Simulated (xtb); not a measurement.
xtb input:

```bash
xtb mol.xyz --gfn 2 --sp --chrg 0 --uhf 1
```
mol.xyz:
```
5

C      1.52204295     0.76409418     0.86245267
C      0.51721036     0.35322107     0.22065803
C     -0.50093923    -0.30584376    -0.24178175
O     -1.42985533    -0.80778308    -0.74058882
H      2.20895817     1.59343571     0.87673686
```

Task: Which total energy does the run end on?

Result: -10.84112 Eh (GFN2-xTB).
